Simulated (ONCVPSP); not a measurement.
**Scattering properties, ONCV potential for tantalum (Ta)**

- Element: Ta
- Generator: ONCVPSP 4.0.1
- Type: optimised norm-conserving Vanderbilt (ONCV)
- Functional: LDA (Perdew-Wang 92)
- Relativity: fully relativistic
- Frozen core: [Xe] 4f14
- Valence charge: 5
- Reference configuration: 5d3.5 6s1.5
- Partial waves: 6s: rc 2.40 bohr, ncon 4, nbas 8, qcut 2.4 1/bohr, 2 projectors, debl 2.7 Ha; p scattering state at 0.16 Ha: rc 2.50 bohr, ncon 4, nbas 8, qcut 3.2 1/bohr, 2 projectors, debl 2.9 Ha; 5d: rc 2.95 bohr, ncon 4, nbas 8, qcut 4.2 1/bohr, 2 projectors, debl 2.3 Ha
- Local potential: polynomial inside 1.50 bohr (lpopt 5, dvloc0 -1 Ha)
- Core correction: none

Open shells are filled in proportion to 2j + 1.

The phase is arctan(r·R′/R) of the radial function R(r), unwrapped; energies in Ha, scanned from -2 to 5 Ha. A pole is an energy at which the radial function vanishes at the test radius. The pseudo phase is shifted by a multiple of π to meet the all-electron one at the reference energy, and phase errors are pseudo minus all-electron; the curves can meet again beyond the range given. Levels narrower than the energy grid can be missing from the lists of poles.

```json
{"channel": "s", "radius (bohr)": "2.44", "reference energy (Ha)": "-0.20", "poles, all-electron": "1.70", "poles, pseudo": "1.69, 4.21", "unbroken range about the reference energy with phases within 0.05 rad": "-1.9 to 3.3", "phase error 1 Ha above the reference energy (rad)": "-0.003"}
{"channel": "p3/2", "radius (bohr)": "2.55", "reference energy (Ha)": "0.16", "poles, all-electron": "-1.25, 2.40", "poles, pseudo": "1.13, 2.42", "unbroken range about the reference energy with phases within 0.05 rad": "-0.4 to 0.4", "phase error 1 Ha above the reference energy (rad)": "-0.311"}
{"channel": "p1/2", "radius (bohr)": "2.55", "reference energy (Ha)": "0.16", "poles, all-electron": "-1.60, 2.07", "poles, pseudo": "1.03, 2.08", "unbroken range about the reference energy with phases within 0.05 rad": "-0.9 to 0.8", "phase error 1 Ha above the reference energy (rad)": "-2.998"}
{"channel": "d5/2", "radius (bohr)": "2.99", "reference energy (Ha)": "-0.11", "poles, all-electron": "0.11, 2.47", "poles, pseudo": "0.11, 2.47", "unbroken range about the reference energy with phases within 0.05 rad": "below 0.8", "phase error 1 Ha above the reference energy (rad)": "+0.086"}
{"channel": "d3/2", "radius (bohr)": "2.99", "reference energy (Ha)": "-0.13", "poles, all-electron": "0.07, 2.41", "poles, pseudo": "0.07, 2.41", "unbroken range about the reference energy with phases within 0.05 rad": "below 0.7", "phase error 1 Ha above the reference energy (rad)": "+0.104"}
```

Note: ghosts flagged at negative energy: s at -54.3 eV; GHOST(+) flagged for p1/2 at 30.2 eV, p3/2 at 34.1 eV, s at 107.4 eV, d3/2 at 267.6 eV. A true bound ghost makes a file unfit for plane-wave use.

Phases in the s channel:

```json
{"E (Ha)": "-1.98", "all-electron": "1.292", "pseudo": "1.502"}
{"E (Ha)": "-1.80", "all-electron": "1.262", "pseudo": "1.272"}
{"E (Ha)": "-1.62", "all-electron": "1.228", "pseudo": "1.227"}
{"E (Ha)": "-1.44", "all-electron": "1.186", "pseudo": "1.182"}
{"E (Ha)": "-1.26", "all-electron": "1.132", "pseudo": "1.127"}
{"E (Ha)": "-1.08", "all-electron": "1.058", "pseudo": "1.053"}
{"E (Ha)": "-0.90", "all-electron": "0.951", "pseudo": "0.946"}
{"E (Ha)": "-0.72", "all-electron": "0.785", "pseudo": "0.781"}
{"E (Ha)": "-0.54", "all-electron": "0.512", "pseudo": "0.508"}
{"E (Ha)": "-0.36", "all-electron": "0.078", "pseudo": "0.077"}
{"E (Ha)": "-0.18", "all-electron": "-0.435", "pseudo": "-0.435"}
{"E (Ha)": "0.00", "all-electron": "-0.826", "pseudo": "-0.827"}
{"E (Ha)": "0.18", "all-electron": "-1.066", "pseudo": "-1.068"}
{"E (Ha)": "0.36", "all-electron": "-1.214", "pseudo": "-1.216"}
{"E (Ha)": "0.54", "all-electron": "-1.311", "pseudo": "-1.314"}
{"E (Ha)": "0.72", "all-electron": "-1.380", "pseudo": "-1.383"}
{"E (Ha)": "0.90", "all-electron": "-1.431", "pseudo": "-1.434"}
{"E (Ha)": "1.08", "all-electron": "-1.472", "pseudo": "-1.474"}
{"E (Ha)": "1.26", "all-electron": "-1.506", "pseudo": "-1.508"}
{"E (Ha)": "1.44", "all-electron": "-1.534", "pseudo": "-1.536"}
{"E (Ha)": "1.62", "all-electron": "-1.560", "pseudo": "-1.562"}
{"E (Ha)": "1.80", "all-electron": "-1.583", "pseudo": "-1.585"}
{"E (Ha)": "1.98", "all-electron": "-1.606", "pseudo": "-1.607"}
{"E (Ha)": "2.16", "all-electron": "-1.629", "pseudo": "-1.629"}
{"E (Ha)": "2.34", "all-electron": "-1.652", "pseudo": "-1.652"}
{"E (Ha)": "2.52", "all-electron": "-1.677", "pseudo": "-1.677"}
{"E (Ha)": "2.70", "all-electron": "-1.705", "pseudo": "-1.705"}
{"E (Ha)": "2.88", "all-electron": "-1.738", "pseudo": "-1.740"}
{"E (Ha)": "3.06", "all-electron": "-1.778", "pseudo": "-1.788"}
{"E (Ha)": "3.24", "all-electron": "-1.832", "pseudo": "-1.862"}
{"E (Ha)": "3.42", "all-electron": "-1.909", "pseudo": "-2.009"}
{"E (Ha)": "3.60", "all-electron": "-2.029", "pseudo": "-2.483"}
{"E (Ha)": "3.78", "all-electron": "-2.242", "pseudo": "-3.972"}
{"E (Ha)": "3.96", "all-electron": "-2.663", "pseudo": "-4.504"}
{"E (Ha)": "4.14", "all-electron": "-3.352", "pseudo": "-4.673"}
{"E (Ha)": "4.32", "all-electron": "-3.902", "pseudo": "-4.772"}
{"E (Ha)": "4.50", "all-electron": "-4.182", "pseudo": "-4.858"}
{"E (Ha)": "4.68", "all-electron": "-4.331", "pseudo": "-4.957"}
{"E (Ha)": "4.86", "all-electron": "-4.420", "pseudo": "-5.098"}
```

Time and hardware: the ONCVPSP run behind this took 7.4 s (wall time) on one thread (processor not recorded).
